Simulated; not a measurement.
Consider the hydrogenolysis of a C–F bond: `F[C@@H]1CO[C@@H](F)C1` + H₂ → `FC1CCCO1` + H–F.

Program: an electronic-structure code. Geometries: PBE0-D4/def2-TZVP. ΔE: electronic, gas phase. CBS: MP2 limit from def2 TZ/QZ plus the TZ coupled-cluster correction, frozen cores. This one scheme is used for every species. DFT in def2-TZVPP. B3LYP here is the variant with VWN-RPA as its local correlation; programs differ in this.

`F[C@@H]1CO[C@@H](F)C1`:

Z-matrix (Å, degrees):
```
C
C 1 1.514
C 1 1.524 2 103.2
F 1 1.387 2 109.8 3 -117.0
H 1 1.092 2 113.1 3 123.6
O 2 1.422 1 104.9 3 28.2
H 2 1.096 1 110.7 3 -91.0
H 2 1.089 1 112.4 3 146.0
C 3 1.526 1 104.2 2 -10.4
H 3 1.090 1 112.7 2 109.0
H 3 1.090 1 109.3 2 -130.0
F 9 1.391 3 108.7 1 107.5
H 9 1.091 3 116.0 1 -132.8
```

H₂:

Z-matrix (Å, degrees):
```
H
H 1 0.746
```

`FC1CCCO1`:

Cartesian coordinates in Å:
```
F 0.818 1.904 -0.625
C -0.262 1.034 -0.760
C 0.265 -0.365 -0.985
C 0.557 -0.799 0.448
C -0.552 -0.098 1.224
O -0.981 1.000 0.409
H -0.888 1.450 -1.552
H 1.132 -0.377 -1.644
H -0.526 -0.975 -1.431
H 0.540 -1.880 0.583
H 1.536 -0.430 0.757
H -0.221 0.287 2.190
H -1.417 -0.749 1.386
```

H–F:

Z-matrix (Å, degrees):
```
F
H 1 0.920
```

| level | ΔE (kJ/mol) | difference from CCSD(T)/CBS |
| --- | --- | --- |
| r2SCAN-D4 | -81.5 | 15.8 |
| PBE0-D4 | -90.9 | 6.4 |
| B3LYP-D4 | -84.4 | 12.9 |
| ωB97M-V | -84.8 | 12.5 |
| B2PLYP | -90.7 | 6.6 |
| r2SCAN | -81.8 | 15.5 |
| PBE0 | -91.9 | 5.4 |
| B3LYP | -86.0 | 11.3 |
| HF/def2-TZVPP | -92.9 | 4.4 |
| CCSD/def2-TZVPP | -97.4 | -0.1 |
| CCSD(T)/def2-TZVPP | -95.1 | 2.2 |
| HF/def2-QZVPP | -93.5 | 3.8 |
| SCS-MP2/def2-QZVPP | -99.1 | -1.8 |
| HF/CBS(def2) | -93.6 | 3.7 |
| MP2/CBS(def2) | -104.4 | -7.1 |
| CCSD/CBS(def2) | -99.7 | -2.4 |
| CCSD(T)/CBS | -97.3 | 0 |

Largest T1 diagnostic among the species: 0.012.

From PBE to PBE0 (25 % exact exchange), in def2-TZVPP and without D4, ΔE moves by −7.2 kJ/mol.

CCSD(T)/CBS has its own doubt, a few kJ/mol and more with outer-core shells, so smaller differences from it don't rank the levels.

Wall-clock times of runs on species here (2 to 13 atoms): B97M-V/def2-TZVPP single point (3 runs), 0.15 to 11 s each; PBE0-D4/def2-TZVP vibrational analysis (3 runs), 0.15 s to 5.1 min each; B3LYP-D4/def2-TZVPP single point (4 runs), 0.1 to 8 s each; r2SCAN-D4/def2-TZVPP single point (4 runs), 0.2 to 7 s each; PBE0-D4/def2-TZVP relaxation (4 runs), 0.15 to 53 s each; CCSD(T)/def2-TZVPP single point (4 runs), 0.1 s to 12 min each. They ran on 2 to 4 threads of Arm Neoverse V1 or Intel Xeon Platinum 8259CL (where recorded). Some hosts were shared, and the program was a development build.
